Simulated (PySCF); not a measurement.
## Nb(NEt)Br3: computed shieldings and shifts

Nb(NEt)Br3, C2H5Br3NNb, point group Cs.

Geometry (Å), atoms numbered from 1 in this order:
```xyz
12

Nb    0.418   -0.013   -2.072
N     0.587   -0.010   -0.364
C     0.552   -0.005    1.056
C    -0.880   -0.003    1.567
H     1.102   -0.890    1.421
H     1.102    0.883    1.414
H    -0.896    0.003    2.667
H    -1.417    0.886    1.204
H    -1.417   -0.895    1.213
Br    2.684   -0.011   -2.985
Br   -0.862    2.011   -2.537
Br   -0.859   -2.040   -2.534
```

GIAO calculations in PySCF 2.14.0 with density-fitted response routines on the PBE0-D3(BJ)/def2-SVP structure: isolated species, scalar relativity only through the core potential, equivalent atoms averaged; basis pcSseg-1 (def2-TZVP on Nb).

Question: Give the isotropic shieldings (ppm) with KT2, PBE0.

Answer: 
```json
{"atoms": "Br10/Br11/Br12", "environment": "bromine bonded to Nb", "KT2": "1580", "PBE0": "1644"}
{"atoms": "N2", "environment": "nitrogen bonded to C, Nb", "KT2": "-188.8", "PBE0": "-226.0"}
{"atoms": "C3", "environment": "carbon bonded to C, N, 2 H", "KT2": "115.2", "PBE0": "117.0"}
{"atoms": "C4", "environment": "carbon bonded to C, 3 H", "KT2": "163.9", "PBE0": "165.6"}
{"atoms": "H5/H6", "environment": "hydrogen on a carbon bonded to C, N", "KT2": "26.91", "PBE0": "27.26"}
{"atoms": "H7/H8/H9", "environment": "hydrogen on a carbon bonded to C", "KT2": "29.54", "PBE0": "29.62"}
{"atoms": "HOMO–LUMO gap (eV)", "environment": "–", "KT2": "3.19", "PBE0": "5.20"}
```

Question: And the chemical shifts, against references computed in the same way?

Answer: 
| atoms | nucleus, reference | KT2 | PBE0 |
| --- | --- | --- | --- |
| Br10/Br11/Br12 | ⁷⁹Br, HBr | 997 | 940 |
| N2 | ¹⁵N, NH3 | 453.1 | 491.7 |
| C3 | ¹³C, TMS | 68.0 | 67.4 |
| C4 | ¹³C, TMS | 19.3 | 18.8 |
| H5/H6 | ¹H, TMS | 4.27 | 4.01 |
| H7/H8/H9 | ¹H, TMS | 1.64 | 1.65 |

Question: Which part of the shielding of Br10/Br11/Br12 depends on the functional?

Answer: Diamagnetic: KT2 3129, PBE0 3125 ppm; paramagnetic: KT2 -1549, PBE0 -1481 ppm. The diamagnetic part, set mainly by inner electrons, hardly moves; the paramagnetic part goes with low-lying magnetically allowed excitations and carries the spread.

Nb is described by an effective core potential, so it has no shielding of its own here; spin–orbit effects on the atoms bonded to it, which can be large, are absent, and the values of these neighbours are rough. Relativistic effects, spin–orbit coupling among them, are left out; they matter for Br and for the light atoms bonded to it. The averaged Br atoms aren't alike in the static structure (σ from 1562 to 1589 ppm); the average presumes fast exchange among these sites. Experimental scales use liquid or dissolved standards, which lie at an offset from isolated NH3 (liquid NH3: subtract about 20 ppm). Unscaled 15N shifts of sp2 nitrogen come out 20 to 40 ppm too high even then.

Wall-clock times with 12 atoms in the input: PBE0/pcSseg-1 Nb:def2-TZVP NMR shielding, 87 s; KT2/pcSseg-1 Nb:def2-TZVP NMR shielding, 2.4 min. They ran on one thread of Arm Neoverse V1. Each time covers all that its run computed. The hosts were shared, so the times are rough.
